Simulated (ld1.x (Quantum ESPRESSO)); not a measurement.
**Cutoff test, Eu, TM**

```json
{
 "Element": "europium (Eu)",
 "Generator": "ld1.x (Quantum ESPRESSO) 7.5",
 "Type": "norm-conserving Troullier–Martins (Kleinman–Bylander form)",
 "Functional": "PBE",
 "Relativity": "non-relativistic",
 "Frozen core": "[Kr] 4d10",
 "Valence charge": "17",
 "Reference configuration": "4f7 5s2 5p6 5d0 6s1.5 6p0.5",
 "Partial waves": "5s (bound): rc 1.65 bohr; 5p (bound): rc 2.05 bohr; 5d (bound, empty): rc 3.40 bohr; 4f (bound): rc 1.45 bohr",
 "Local potential": "all-electron potential smoothed inside 2.65 bohr (lloc = -2)",
 "Core correction": "a·sin(br)/r model core inside 0.80 bohr"
}
```

Occupied shells without a wave of their own: 6p, 6s. They enter only through the test configuration that unscreens the potential, and ld1.x also counts them in the model core charge.

The pseudo-atom Hamiltonian at the reference potential is diagonalised in spherical Bessel functions j_l(qr) that vanish at 20 bohr, with q² up to the cutoff. All-electron valence levels (Ry): 5s -2.9246, 6s -0.2725, 5p -1.7421, 6p -0.1177, 5d -0.1939, 4f -0.4917.

**Question.** How do the lowest levels (Ry) of each channel move with the cutoff, and are there ghosts?

**Answer.**

```json
{"cutoff (Ry)": "8", "s #1": "-2.6353", "s #2": "-0.2684", "s #3": "-0.0125", "p #1": "-1.6947", "p #2": "-0.1125", "d #1": "-0.1657", "f #1": "0.0747", "Σ f·Δε (mRy)": "4839.6"}
{"cutoff (Ry)": "18", "s #1": "-2.8872", "s #2": "-0.2747", "s #3": "-0.0134", "p #1": "-1.7291", "p #2": "-0.1151", "d #1": "-0.1939", "f #1": "0.0747", "Σ f·Δε (mRy)": "4118.6"}
{"cutoff (Ry)": "35", "s #1": "-2.9074", "s #2": "-0.2752", "s #3": "-0.0135", "p #1": "-1.7415", "p #2": "-0.1156", "d #1": "-0.1939", "f #1": "0.0747", "Σ f·Δε (mRy)": "4003.1"}
{"cutoff (Ry)": "55", "s #1": "-2.9234", "s #2": "-0.2755", "s #3": "-0.0135", "p #1": "-1.7420", "p #2": "-0.1156", "d #1": "-0.1939", "f #1": "0.0747", "Σ f·Δε (mRy)": "3967.2"}
{"cutoff (Ry)": "90", "s #1": "-2.9244", "s #2": "-0.2755", "s #3": "-0.0135", "p #1": "-1.7421", "p #2": "-0.1156", "d #1": "-0.1939", "f #1": "0.0745", "Σ f·Δε (mRy)": "3964.1"}
{"cutoff (Ry)": "140", "s #1": "-2.9246", "s #2": "-0.2755", "s #3": "-0.0135", "p #1": "-1.7421", "p #2": "-0.1156", "d #1": "-0.1939", "f #1": "-0.4482", "Σ f·Δε (mRy)": "304.8"}
{"cutoff (Ry)": "230", "s #1": "-2.9246", "s #2": "-0.2755", "s #3": "-0.0135", "p #1": "-1.7421", "p #2": "-0.1156", "d #1": "-0.1939", "f #1": "-0.4913", "Σ f·Δε (mRy)": "2.8"}
{"cutoff (Ry)": "400", "s #1": "-2.9246", "s #2": "-0.2755", "s #3": "-0.0135", "p #1": "-1.7421", "p #2": "-0.1156", "d #1": "-0.1939", "f #1": "-0.4917", "Σ f·Δε (mRy)": "0.0"}
```

Result: no extra level below or beside the all-electron valence levels (s, p, d, f tested); 10 mRy is reached at 200 Ry and 1 mRy at 300 Ry.

ld1.x takes every shell without a wave as core, so the model core holds the 6p, 6s electrons as well and exchange and correlation see them twice. This cancels in the reference configuration, but the file is broken for other ones, and its errors say nothing about a proper core correction. Its largest configuration-test error is -649 meV.

Cost: the calculation behind this took 1.7 s of wall time on one thread (processor not recorded).
